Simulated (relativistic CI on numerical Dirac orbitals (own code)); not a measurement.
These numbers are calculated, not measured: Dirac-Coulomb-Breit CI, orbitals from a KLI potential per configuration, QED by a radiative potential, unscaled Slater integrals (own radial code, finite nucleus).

CI space (outside the closed core [Ar] 3d10): 4s2 4p5, 4s 4p6, 4s2 4p4 4d, 4s2 4p4 4f, 4s 4p5 4d, 4s 4p5 4f, 4s2 4p3 4d 4f, 4p6 4d, 4s 4p4 4d2, 4p6 4f, 4s 4p4 4f2, 4p5 4d 4f, 4s2 4p4 5s, 4s2 4p3 4f 5s, 4s2 4p4 5p, 4p6 5s, 4s 4p4 4d 5s, 4s2 4p4 5d, 4s 4p5 5s, 4s2 4p4 5f, 4s 4p5 5p, 4s2 4p4 5g, 4p5 4f 5s, 4s 4p5 5d, 4s 4p5 5f, 4s2 4p4 6s, 4s 4p5 5g, 4s2 4p3 4d2, 4s2 4p2 4d3, 4s2 4p2 4d2 4f, 4s 4p3 4d3, 4s 4p3 4d2 4f, 4s2 4p2 4d2 5s, 4p5 4d2, 4p4 4d3, 4p4 4d2 4f, 4p4 4d2 5s, 4p5 4d 5s, 4p4 4d 4f 5s, 4p4 4d 5s2, 4s2 4p3 5s2, 4s2 4p2 4d 5s2, 4s2 4p2 4f 5s2, 4s 4p3 4d 5s2, 4s 4p3 4f 5s2. Double excitations out of closed p, d and f shells are left out; levels of such configurations are missing from the list, as are those of other unlisted configurations, and high levels can miss mixing partners. These lack a partner that the ground configuration has and come out too high: 4s2 4p4 5p, 4s2 4p4 5d, 4s 4p5 5s, 4s2 4p4 5f, 4s 4p5 5p.

At this charge energies of transitions that change n are usually good to better than 1 %, and those within a shell (Δn = 0) to a few per cent.

Outline of the computed level scheme of Ac LV. Lowest level of each configuration: 4s2 4p5 2P°_3/2 at 0.000 eV; 4s2 4p4 4d 4D_3/2 at 203.844 eV; 4s 4p6 2S_1/2 at 403.270 eV; 4s2 4p3 4d2 4F°_3/2 at 417.238 eV; 4s2 4p4 4f 2F°_5/2 at 508.108 eV.

Some strong electric-dipole decays among the lowest 45 levels: 4s2 4p4 4d 2S_1/2 → 4s2 4p5 2P°_3/2 (8.6e+12 s⁻¹); 4s2 4p4 4d 2D_5/2 → 4s2 4p5 2P°_3/2 (5.7e+12 s⁻¹); 4s2 4p4 4d 2P_3/2 → 4s2 4p5 2P°_3/2 (5.5e+12 s⁻¹); 4s 4p6 2S_1/2 → 4s2 4p5 2P°_3/2 (2.4e+12 s⁻¹); 4s2 4p4 4d 2D_5/2 → 4s2 4p5 2P°_3/2 (1.5e+12 s⁻¹); 4s2 4p4 4d 2P_3/2 → 4s2 4p5 2P°_3/2 (1.0e+12 s⁻¹); 4s2 4p4 4f 2F°_5/2 → 4s2 4p4 4d 4D_3/2 (5.5e+11 s⁻¹); 4s2 4p3 4d2 2P°_1/2 → 4s2 4p4 4d 2D_3/2 (5.4e+11 s⁻¹).

LS names give the leading component of a level, which can be under half, so a name can repeat, a term be missing and a line seem to break the LS rules.

The calculation behind this took 13 s (wall time) on one thread of Intel Xeon 6975P-C (Granite Rapids). The host was shared, so the time is rough.
